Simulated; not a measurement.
Ag I, 47 electrons, occupied as [Ar] 3d10 4s2 4p5 4d10 5s1 6s1 (not the ground configuration). Method: Dirac Kohn-Sham, PBE, spin-unpolarised, spherical densities, finite nucleus; open shells fill j = l - 1/2 first; Fermi nuclear charge, rms radius 4.5454 fm; computed with a radial shooting solver on a logarithmic mesh with Libxc functionals.

X-ray form factor f0, the Fourier transform of the density (f0(0) = 47):

sin(theta)/lambda (1/angstrom)  f0 (electrons)
0.05                                    45.488
0.1                                     43.339
0.15                                    40.784
0.2                                     37.877
0.25                                    34.987
0.3                                     32.287
0.4                                     27.701
0.5                                     24.227
0.6                                     21.653
0.8                                     18.071
1                                       15.296
1.25                                    12.217
1.5                                      9.691
2                                        6.666

Timing: the calculation behind this took 0.1 s of wall time on one thread (processor not recorded).
